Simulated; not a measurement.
RuCp(C5H4SiH3) (C₁₀H₁₂RuSi): single points at one geometry.

```yaml
crystal:
  periodic: [false, false, false]
  atoms:
    - {symbol: Ru, position_ang: [-0.029135, 0.471355, 0.208326]}
    - {symbol: C, position_ang: [0.623604, 1.452381, 2.038147]}
    - {symbol: C, position_ang: [1.192288, 0.134713, 1.979656]}
    - {symbol: C, position_ang: [0.112926, -0.812483, 1.960946]}
    - {symbol: C, position_ang: [-1.122782, -0.081596, 2.006969]}
    - {symbol: C, position_ang: [-0.806869, 1.318798, 2.055145]}
    - {symbol: H, position_ang: [1.180163, 2.389976, 2.073960]}
    - {symbol: H, position_ang: [2.256357, -0.105159, 1.963273]}
    - {symbol: H, position_ang: [0.214156, -1.898581, 1.927640]}
    - {symbol: H, position_ang: [-2.123683, -0.515390, 2.016207]}
    - {symbol: H, position_ang: [-1.526776, 2.136864, 2.106715]}
    - {symbol: C, position_ang: [0.022525, -0.687474, -1.629058]}
    - {symbol: Si, position_ang: [0.151194, -2.544903, -1.554980]}
    - {symbol: C, position_ang: [-1.191541, 0.097528, -1.581860]}
    - {symbol: C, position_ang: [-0.840398, 1.487364, -1.541177]}
    - {symbol: C, position_ang: [0.590742, 1.583211, -1.560827]}
    - {symbol: C, position_ang: [1.122427, 0.252387, -1.613807]}
    - {symbol: H, position_ang: [1.418318, -2.928918, -0.861752]}
    - {symbol: H, position_ang: [0.165201, -3.171390, -2.915826]}
    - {symbol: H, position_ang: [-1.016780, -3.099494, -0.805820]}
    - {symbol: H, position_ang: [-2.207398, -0.300910, -1.579748]}
    - {symbol: H, position_ang: [-1.538951, 2.324067, -1.506603]}
    - {symbol: H, position_ang: [1.172589, 2.505392, -1.544195]}
    - {symbol: H, position_ang: [2.181815, -0.007718, -1.641330]}
basis:
  gaussian: {orbitals: def2-SVP, initial_orbitals: start.molden}
hamiltonian: {xc: pbe, dispersion: d4}
scf: {omitted_lower_state_checks: [starts]}
output: {orbitals: {seedname: orbitals}}
```

The file start.molden holds the orbitals of an earlier run on this structure, at another level or in another basis.

```sh
$ dft run in.yaml --threads 2 --pin off --events-out ev --progress --plain --max-ram 32768MiB --backend cuda --devices 0, --max-vram 18GiB
```

Output, abridged:

```
Functional definition: PBE
2771 factors; their error is unknown
mean field evaluation 1: about -20999.7495 eV, gradient 1.2e1 eV
mean field evaluation 2: about -21000.1230 eV, gradient 3.2e-1 eV
mean field evaluation 4: about -20999.9522 eV, gradient 1.6e-3 eV
mean field -20999.95223762 eV, -771.7340104538 hartree, gradient 1.3e-5 eV, S^2 0.000000; 0 other end points of the search recorded, 0 dependent functions left out
reference -20999.95229848 eV, -771.7340126904 hartree; 51, 51 occupied and 198, 198 virtual orbitals, 2771 factors
Total energy: -21000.84224256 eV, -771.7667175320 hartree
Checks for a lower state left out: starts
```

It took 4.7 s on 2 threads of AMD EPYC 7R13 on a shared host and a share (18 GiB) of an NVIDIA H100 80GB HBM3, peak host memory 0.9 GiB.

As the first input, with `hamiltonian: {xc: pbe0, dispersion: d4}` (abridged; 3.2 s):

```
Functional definition: PBE0
mean field -21000.86455746 eV, -771.7675375893 hartree, gradient 1.1e-5 eV, S^2 0.000000
Total energy: -21001.63592269 eV, -771.7958847388 hartree
Checks for a lower state left out: starts
```

The first input with `gaussian: {orbitals: def2-TZVP, fitting: {mean_field: def2-universal-jkfit}, initial_orbitals: start.molden}`, `hamiltonian: {xc: {name: wB97M-V}}` (abridged; 7.5 s):

```
Functional definition: wB97M-V
mean field -21024.33342628 eV, -772.6300026107 hartree, gradient 1.9e-5 eV, S^2 0.000000
Total energy: -21024.33350367 eV, -772.6300054549 hartree
Checks for a lower state left out: starts
```

The first input with `hamiltonian: {xc: {name: LC-wPBE, parameters: {omega: 0.3/bohr}}}` (abridged; 9 s):

```
Functional definition: LC-wPBE
mean field -21006.70821438 eV, -771.9822880204 hartree, gradient 2.4e-5 eV, S^2 0.000000
Total energy: -21006.70821440 eV, -771.9822880211 hartree
Checks for a lower state left out: starts
```

The first input with `gaussian: {orbitals: def2-TZVP, initial_orbitals: start.molden}`, `correlation: {method: mp2}` and without the key `hamiltonian` (abridged; 7.5 s):

```
Functional definition: HF
mean field -20921.65573994 eV, -768.8566672353 hartree, gradient 8.3e-6 eV, S^2 0.000000
15 core orbitals not correlated: weight in the atoms' cores, before any rotation towards them, 1.000 or more for the frozen orbitals, at most 0.000 for the correlated occupied ones
second order -62.97577029 eV of doubles, -0.00000000 eV of singles
Total energy: -20984.63151023 eV, -771.1709841069 hartree
Checks for a lower state left out: starts
```

As the first input, with `gaussian: {orbitals: def2-TZVP, fitting: {mean_field: def2-universal-jkfit}, initial_orbitals: start.molden}`, `hamiltonian: {xc: {name: wB97X-V}}` (abridged; 8.5 s):

```
Functional definition: wB97X-V
mean field -21026.61031571 eV, -772.7136767541 hartree, gradient 1.3e-5 eV, S^2 0.000000
Total energy: -21026.61031254 eV, -772.7136766376 hartree
Checks for a lower state left out: starts
```

The first input with `gaussian: {orbitals: def2-TZVP, fitting: {mean_field: def2-universal-jkfit}, initial_orbitals: start.molden}`, `hamiltonian: {xc: {name: B97M-V}}` (abridged; 8 s):

```
Functional definition: B97M-V
mean field -21030.36791159 eV, -772.8517658557 hartree, gradient 2.1e-5 eV, S^2 0.000000
Total energy: -21030.36800872 eV, -772.8517694251 hartree
Checks for a lower state left out: starts
```

Geometry: r2SCAN-D4/def2-SVP.

In the def2 sets Ru takes a core potential; there is no spin–orbit coupling. Correlated methods freeze 15 core orbitals; core or outer-core shells of Ru are correlated, in sets that lack core-valence functions. Single mean-field runs in def2-TZVP are fitted with def2-universal-jkfit.
